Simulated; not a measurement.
Reactions of FGeH4In, SMILES `[F][InH][GeH3]`.

Program: an electronic-structure code. Geometries: PBE0-D4/def2-TZVP. ΔE: electronic, gas phase. CBS: MP2 limit from def2 TZ/QZ plus the TZ coupled-cluster correction, frozen cores. This one scheme is used for every species, atoms too. Open shells (•) are unrestricted, without spin–orbit coupling. Spin–orbit coupling would lower the free atoms: a little for F; clearly for Ge; strongly for In. Elements past krypton have def2 core potentials. Bonds to Br, Ge, I, In are less sure, by a few kJ/mol each and by 10 to 20 or more in all where they break to atoms, as the def2 sets lack core-valence functions. Scalar relativity is left out up to krypton. Each species was taken in one conformer, which may not be the lowest.

Order these by ΔE at CCSD(T)/CBS, lowest first. (An estimate is asked.)
A. `[F][InH][GeH3]` + `N#COC(F)[SiH3]` → `N#C[O][InH][F]` + `F[CH]([SiH3])[GeH3]`
B. `[F][InH][GeH3]` + HBr → `[GeH3][Br]` + `[F][InH2]`
C. `[F][InH][GeH3]` + `NC=O` → `O=C[NH][GeH3]` + `[F][InH2]`
D. `[F][InH][GeH3]` + `[Cl][Al]([Cl])[I]` → `[F][InH][I]` + `[Cl][Al]([Cl])[GeH3]`
E. `[F][InH][GeH3]` + `CC(C)N` → `CC(C)[NH][InH][F]` + GeH₄
F. `[F][InH][GeH3]` → F• + Ge• + 4 H• + In•
G. `[F][InH][GeH3]` + H–F → `[F][InH][F]` + GeH₄

A (-0.52 eV), B (-0.20 eV), G (0.00 eV), D (+0.23 eV), E (+0.34 eV), C (+0.43 eV), F (+18.28 eV).

Largest T1 diagnostic: 0.017, for `N#C[O][InH][F]`.

Wall-clock times of runs on species here (2 to 15 atoms): PBE0-D4/def2-TZVP relaxation (17 runs), 0.76 s to 1.7 min each on 2 to 4 threads, plus one NVIDIA H100 GPU for one of the runs; PBE0-D4/def2-TZVP vibrational analysis (14 runs), 1.2 s to 3.1 min each on 2 to 4 threads. They ran on various AMD EPYC and Arm Neoverse processors (where recorded). Some hosts and some GPUs were shared, so the times are rough. The program was a development build.
